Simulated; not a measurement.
Ti(NMeEt)Cl3 (C3H8Cl3NTi). Charge 0, multiplicity 1. Geometry PBE0-D4/def2-SVP; atoms count from 1.

| atom | x (Å) | y (Å) | z (Å) |
| --- | --- | --- | --- |
| Ti1 | 0.7149 | 0.6139 | 1.8187 |
| N2 | -0.0055 | 0.4340 | 0.1632 |
| C3 | -1.4059 | 0.7899 | 0.1145 |
| C4 | 0.5957 | -0.0581 | -1.0635 |
| C5 | 0.2270 | -1.5012 | -1.3749 |
| H6 | -1.5765 | 1.5979 | -0.6195 |
| H7 | -2.0373 | -0.0770 | -0.1472 |
| H8 | -1.7485 | 1.1588 | 1.0951 |
| H9 | 0.2866 | 0.6082 | -1.8907 |
| H10 | 1.6876 | 0.0351 | -0.9720 |
| H11 | 0.7012 | -1.8179 | -2.3158 |
| H12 | 0.5743 | -2.1688 | -0.5724 |
| H13 | -0.8591 | -1.6354 | -1.4875 |
| Cl14 | -0.4483 | -0.6832 | 3.1594 |
| Cl15 | 0.4912 | 2.7202 | 2.4109 |
| Cl16 | 2.8026 | -0.0164 | 1.6817 |

Estimate the Mulliken populations from the PBE0/def2-TZVP orbitals of the program.


```json
{"atom": "Ti1", "charge (e)": "1.03", "d electrons": "2.32"}
{"atom": "N2", "charge (e)": "-0.32", "d electrons": "–"}
{"atom": "C3", "charge (e)": "-0.27", "d electrons": "–"}
{"atom": "C4", "charge (e)": "-0.11", "d electrons": "–"}
{"atom": "C5", "charge (e)": "-0.37", "d electrons": "–"}
{"atom": "H6", "charge (e)": "0.14", "d electrons": "–"}
{"atom": "H7", "charge (e)": "0.14", "d electrons": "–"}
{"atom": "H8", "charge (e)": "0.16", "d electrons": "–"}
{"atom": "H9", "charge (e)": "0.11", "d electrons": "–"}
{"atom": "H10", "charge (e)": "0.14", "d electrons": "–"}
{"atom": "H11", "charge (e)": "0.13", "d electrons": "–"}
{"atom": "H12", "charge (e)": "0.14", "d electrons": "–"}
{"atom": "H13", "charge (e)": "0.12", "d electrons": "–"}
{"atom": "Cl14", "charge (e)": "-0.35", "d electrons": "–"}
{"atom": "Cl15", "charge (e)": "-0.35", "d electrons": "–"}
{"atom": "Cl16", "charge (e)": "-0.33", "d electrons": "–"}
```
Mulliken values and Mayer orders depend strongly on the basis.

And the Mayer bond orders between bonded heavy atoms (over 0.3)?

Ti1–N2 1.28 (1.81 Å); Ti1–Cl14 1.07 (2.20 Å); Ti1–Cl15 1.07 (2.20 Å); Ti1–Cl16 1.11 (2.19 Å); N2–C3 0.92 (1.45 Å); N2–C4 0.93 (1.45 Å); C4–C5 1.01 (1.52 Å).
